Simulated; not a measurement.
Results of a calculation; reference values are marked as such.
All-electron atom: Pu31+ in [Kr] 4d10 4f14 5s2 5p1 (the NIST ground configuration).

Code: a radial shooting solver on a logarithmic mesh with Libxc functionals. Model: scalar-relativistic Kohn-Sham, PBE, spin-polarised, spherical densities, point nucleus; open shells are filled with parallel spins first (spin-orbit coupling, left out, can overturn this in heavy ions).

Energy parts (eV):
| part | energy |
|---|---|
| total | -792979.42 |
| kinetic | 944980.63 |
| electron-nucleus | -1959626.98 |
| Hartree | 234059.71 |
| exchange-correlation | -12392.78 |

Orbitals (lengths in bohr, moments of r in powers of bohr; r(max) is where P^2 peaks):
| orbital | occ. | eigenvalue (eV) | r(max) |
|---|---|---|---|
| 1s up | 1 | -123337.3 | 0.007795 |
| 1s down | 1 | -123336.9 | 0.007795 |
| 2s up | 1 | -23990.01 | 0.04665 |
| 2s down | 1 | -23989.82 | 0.04665 |
| 2p up | 3 | -19919.93 | 0.04015 |
| 2p down | 3 | -19919.64 | 0.04015 |
| 3s up | 1 | -6756.960 | 0.1321 |
| 3s down | 1 | -6756.731 | 0.1322 |
| 3p up | 3 | -5632.759 | 0.1355 |
| 3p down | 3 | -5632.506 | 0.1355 |
| 3d up | 5 | -4697.853 | 0.1108 |
| 3d down | 5 | -4697.607 | 0.1108 |
| 4s up | 1 | -2374.744 | 0.2930 |
| 4s down | 1 | -2374.305 | 0.2930 |
| 4p up | 3 | -2004.134 | 0.3138 |
| 4p down | 3 | -2003.636 | 0.3138 |
| 4d up | 5 | -1645.832 | 0.3155 |
| 4d down | 5 | -1645.255 | 0.3155 |
| 4f up | 7 | -1272.846 | 0.2707 |
| 4f down | 7 | -1272.249 | 0.2707 |
| 5s up | 1 | -1124.957 | 0.5821 |
| 5s down | 1 | -1122.183 | 0.5816 |
| 5p up | 1 | -989.3185 | 0.6334 |
| 5p down | 0 | -986.4238 | 0.6330 |

The highest occupied level is 5p up at -989.32 eV. Summed over all electrons, <r^2> = 5.685 bohr^2, which gives a Langevin (diamagnetic) susceptibility term of -4.5 x 10^-6 cm^3/mol.

Timing: the calculation behind this took 0.34 s (wall time) on one thread (processor not recorded).
